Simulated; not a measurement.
Calculated with an electronic-structure code (gas phase, PBE0-D4/def2-TZVP geometries, no zero-point term in ΔE). CBS: MP2 limit from def2 TZ/QZ plus the TZ coupled-cluster correction, frozen cores. This one scheme is used for every species. DFT in def2-TZVPP. def2 core potentials past Kr. For I outer-core shells are correlated without core-valence functions, which leaves a few kJ/mol of doubt a bond. Each species was taken in one conformer, which may not be the lowest.

Consider the formal exchange of groups at the Si–Cl bond: `Cl[SiH2]Cl` + `ClCCI` → `Cl[SiH2]I` + `ClCCCl`.

`Cl[SiH2]Cl`:

Z-matrix (Å, degrees):
```
Si
Cl 1 2.040
Cl 1 2.040 2 110.1
H 1 1.476 2 108.5 3 -118.6
H 1 1.476 2 108.5 3 118.6
```

`ClCCI`:

```xyz
8

Cl    0.367   -0.541    2.101
C    -0.210    0.342    0.657
C     0.239   -0.386   -0.578
I    -0.446    0.663   -2.316
H    -1.295    0.395    0.724
H     0.204    1.347    0.708
H     1.322   -0.432   -0.657
H    -0.182   -1.387   -0.640
```

`Cl[SiH2]I`:

Cartesian coordinates in Å:
```
Cl -1.797 0.226 -0.854
Si 0.057 0.180 0.005
I 0.693 -2.094 0.565
H 0.014 0.974 1.250
H 1.034 0.714 -0.965
```

`ClCCCl`:

Z-matrix (Å, degrees):
```
C
C 1 1.506
Cl 1 1.781 2 109.2
H 1 1.088 2 111.4 3 118.8
H 1 1.088 2 111.3 3 -118.8
Cl 2 1.781 1 109.2 3 180.0
H 2 1.088 1 111.3 3 -61.3
H 2 1.088 1 111.3 3 61.2
```

```
     species  PBE0 energy (Eh)
`Cl[SiH2]Cl`       -1210.80422
     `ClCCI`        -836.34137
 `Cl[SiH2]I`       -1048.45209
    `ClCCCl`        -998.68290
```

Problem. Work out ΔE.

Solution. ΔE = (-1048.45209) + (-998.68290) − (-1210.80422) − (-836.34137) = 0.01060 Eh = +27.8 kJ/mol. CCSD(T)/CBS gives +35.8 kJ/mol.

Largest T1 diagnostic among the species: 0.009.

In def2-TZVPP, CCSD(T) changes the Hartree–Fock value by +7.4 kJ/mol (the triples alone add +0.9 kJ/mol) and MP2 changes it by +8.6 kJ/mol.

Wall-clock times of runs on species here (5 to 8 atoms): PBE0-D4/def2-TZVPP single point (4 runs), 1.4 to 3.6 s each on 2 threads; CCSD(T)/def2-TZVPP single point (4 runs), 7 to 8.5 s each on 2 threads, plus one NVIDIA H100 GPU for 2 of the runs; PBE0-D4/def2-TZVP relaxation (4 runs), 9 to 14 s each on 2 threads, plus one NVIDIA H100 GPU for one of the runs; PBE0-D4/def2-TZVP vibrational analysis (2 runs), 22 to 25 s each on 2 threads. The processor was AMD EPYC 7R13 (where recorded). Some hosts and some GPUs were shared with other jobs. The program was a development build.
